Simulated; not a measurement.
Consider the formal exchange of groups at a B–O bond: `COB(F)OC` + `[CH3][AlH2]` → `COB(F)[CH2][AlH2]` + CH₃OH.

Gas-phase electronic energies from the program, PBE0-D4/def2-TZVP geometries. CBS: MP2 limit from def2 TZ/QZ plus the TZ coupled-cluster correction, frozen cores. This one scheme is used for every species. DFT in def2-TZVPP. B3LYP here is the variant with VWN-RPA as its local correlation; programs differ in this. One conformer a species, not always the lowest.

```tsv
level	ΔE (kJ/mol)
PBE-D4	93.5
B3LYP-D4	105.4
ωB97X-V	102.1
B3LYP	109.7
HF/def2-TZVPP	122.4
SCS-MP2/def2-TZVPP	104.6
CCSD/def2-TZVPP	104.9
HF/CBS(def2)	122.7
```

(1) What does CCSD(T)/CBS give? (An estimate is asked.)

Largest T1 diagnostic among the species: 0.012.

Results:

(1) Computed: +100.2 kJ/mol. The listed levels differ from it by -6.7, 5.2, 1.9, 9.5, 22.2, 4.4, 4.7, 22.5 kJ/mol.

From PBE to PBE0 (25 % exact exchange), in def2-TZVPP and without D4, ΔE moves by +3.3 kJ/mol. In def2-TZVPP, CCSD(T) changes the Hartree–Fock value by −20.2 kJ/mol (the triples alone add −2.7 kJ/mol) and MP2 changes it by −21.6 kJ/mol.

CCSD(T)/CBS has its own doubt, a few kJ/mol and more with outer-core shells, so smaller differences from it don't rank the levels.

Wall times of runs on species here (6 to 13 atoms): PBE0-D4/def2-TZVPP single point (4 runs), 1.2 to 4.4 s each; CCSD(T)/def2-TZVPP single point (4 runs), 6 s to 18 min each. They ran on 2 to 4 threads of Arm Neoverse V1 (where recorded). Some hosts were shared, and the program was a development build.
